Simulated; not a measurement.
The nobelium ion No89+, 13 electrons, occupied as [Ne] 3s2 3p1. Method: scalar-relativistic Kohn-Sham, PBEsol, spin-polarised, spherical densities, finite nucleus; open shells are filled with parallel spins first (spin-orbit coupling, left out, can overturn this in heavy ions); Fermi nuclear charge, rms radius 5.9 fm (estimated from 0.836 A^(1/3) + 0.57 fm); computed with a radial shooting solver on a logarithmic mesh with Libxc functionals.

Normalised radial functions P(r) = r R(r), r in bohr:

```
   r/bohr * 3s down, o 3p up (the largest magnitude, 3.21, reaches the edge; | marks zero, & curves that meet)
 0.001429                             |o      *
 0.001759                             |o       *
 0.002183                             |o        *
 0.002709                             |o         *
 0.003336                             | o        *
  0.00414                             |  o       *
 0.005097                             |  o       *
 0.006326                             |    o    *
 0.007788                             |     o *
 0.009666                             |    *  o
    0.012                             |*        o
  0.01477                          *  |            o
  0.01833                     *       |              o
  0.02257                *            |               o
  0.02801             *               |                o
  0.03449             *               |              o
   0.0428                 *           |         o
  0.05312                          *  | o
  0.06541                     o       |       *
  0.08118          o                  |                   *
  0.09995    o                        |                          *
    0.124   o                         |                          *
   0.1527       o                     |                    *
   0.1895               o             |           *
   0.2352                       o     |    *
   0.2896                           o | *
   0.3595                             &
```

3s down: eigenvalue -15408.8 eV, 2 radial nodes at r = 0.0128, 0.0568 bohr, <r> = 0.118 bohr, 90 % of the charge inside 0.173 bohr. 3p up: eigenvalue -13733.8 eV, 1 radial node at r = 0.0552 bohr, <r> = 0.122 bohr, 90 % of the charge inside 0.181 bohr.

Time and hardware: the calculation behind this took 0.12 s of wall time on one thread (processor not recorded).
